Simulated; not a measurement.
`CN(C)BF`. Charge 0, multiplicity 1.

```csv
atom,x (Å),y (Å),z (Å)
C1,-0.886,0.053,-1.035
N2,0.088,0.143,0.024
C3,0.224,-1.056,0.816
B4,0.829,1.298,0.252
F5,1.724,1.334,1.250
H6,-1.883,-0.163,-0.635
H7,-0.929,0.994,-1.582
H8,-0.629,-0.748,-1.739
H9,-0.726,-1.316,1.296
H10,0.526,-1.904,0.191
H11,0.976,-0.909,1.590
H12,0.687,2.272,-0.429
```

Question: What are the harmonic wavenumbers in cm⁻¹ at PBE0-D4/def2-TZVP (finite differences of forces, unscaled)? (Estimate.)

Answer: the program gave: 172, 207, 257, 260, 327, 385, 546, 867, 889, 1081, 1085, 1115, 1122, 1180, 1250, 1300, 1439, 1459, 1476, 1486, 1489, 1497, 1582, 2624, 3016, 3023, 3064, 3071, 3146, 3160.

Question: Is this a minimum?

Answer: Yes, all 30 modes are real.

Question: Give the ideal-gas thermochemistry at 298.15 K and 1 bar (rigid rotor, harmonic oscillator; point group Cs, symmetry number 1).

Answer: Zero-point energy 260.6 kJ/mol; H(298) − E = 279.2 kJ/mol; entropy 317.9 J/(mol·K), of which translation 162.7, rotation 107.4, vibration 47.8; G(298) − E = 184.4 kJ/mol.

Question: Rotational constants (cm⁻¹)?

Answer: 0.3022, 0.1228, 0.09029.

Wall-clock times of runs on this molecule (12 atoms): PBE0-D4/def2-TZVP relaxation, 10 s; PBE0-D4/def2-TZVP vibrational analysis, 86 s. They ran on 4 threads of Intel Xeon 6975P-C. The hosts were shared, so the times are rough. The program was a development build.
